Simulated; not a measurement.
Reaction (ligand exchange at a Ge–C bond): `F[CH2][GeH2][GeH3]` + H–F → `[F][GeH2][GeH3]` + fluoromethane

Computed with an electronic-structure code on PBE0-D4/def2-TZVP structures; ΔE is electronic, products minus reactants. CCSD(T)/CBS adds triple-zeta CCSD(T) − MP2 to the extrapolated MP2 energy (def2 sets, frozen cores). This one scheme is used for every species. DFT in def2-TZVPP. B3LYP here is the variant with VWN-RPA as its local correlation; programs differ in this. For Ge outer-core shells are correlated without core-valence functions, which leaves a few kJ/mol of doubt a bond. Scalar relativity is left out up to krypton. Each species was taken in one conformer, which may not be the lowest.

`F[CH2][GeH2][GeH3]`:

Cartesian coordinates in Å:
```
F 2.114 0.316 -0.791
C 1.705 0.141 0.523
Ge -0.217 0.585 0.700
Ge -1.478 -0.602 -0.992
H 2.318 0.784 1.160
H 1.884 -0.901 0.802
H -0.662 0.170 2.116
H -0.400 2.107 0.556
H -1.103 -0.101 -2.394
H -1.175 -2.107 -0.903
H -2.986 -0.393 -0.776
```

H–F:

Cartesian coordinates in Å:
```
F -0.087 0.450 0.038
H 0.087 -0.450 -0.038
```

`[F][GeH2][GeH3]`:

```xyz
8

F     0.372   -2.203    0.693
Ge    0.145   -0.507    1.063
Ge   -0.162    0.625   -1.058
H    -1.084   -0.450    1.987
H     1.412   -0.081    1.824
H     1.086    0.439   -1.931
H    -0.379    2.125   -0.799
H    -1.389    0.053   -1.779
```

`CF`:

Cartesian coordinates in Å:
```
C -0.035 -0.050 0.001
F 0.760 1.074 -0.017
H -0.989 0.195 0.474
H 0.470 -0.836 0.567
H -0.205 -0.383 -1.025
```

```
         level  ΔE (kJ/mol)
      B3LYP-D4        -85.4
           PBE        -79.3
MP2/def2-TZVPP        -73.4
 MP2/CBS(def2)        -71.4
```

What does CCSD(T)/CBS give? (An estimate is asked.)

The calculation gave: -73.2 kJ/mol. The listed levels differ from it by -12.2, -6.1, -0.2, 1.8 kJ/mol.

Largest T1 diagnostic among the species: 0.012.

The D4 term adds +7.7 kJ/mol with B3LYP and +4.3 kJ/mol with PBE0; it sums over pairs of atoms, weighted by their polarisabilities, and B3LYP, whose exchange is more repulsive, gets the larger term. In def2-TZVPP, CCSD(T) changes the Hartree–Fock value by +34.1 kJ/mol (the triples alone add +3.3 kJ/mol) and MP2 changes it by +35.9 kJ/mol.

CCSD(T)/CBS has its own doubt, a few kJ/mol and more with outer-core shells, so smaller differences from it don't rank the levels.

Wall-clock times of runs on species here (2 to 11 atoms): PBE0-D4/def2-TZVPP single point (4 runs), 0.15 to 6 s each on 2 to 4 threads; B3LYP-D4/def2-TZVPP single point (4 runs), 0.25 to 10 s each on 2 to 4 threads; CCSD(T)/def2-TZVPP single point (4 runs), 0.25 to 62 s each on 2 to 4 threads, plus one NVIDIA H100 GPU for one of the runs; PBE0-D4/def2-TZVP relaxation (4 runs), 0.76 to 24 s each on 2 to 4 threads, plus one NVIDIA H100 GPU for one of the runs; PBE0-D4/def2-TZVP vibrational analysis (3 runs), 1.2 to 56 s each on 2 to 4 threads. They ran on AMD EPYC 7R13 or Arm Neoverse V2 (where recorded). Some hosts and some GPUs were shared, and the program was a development build.
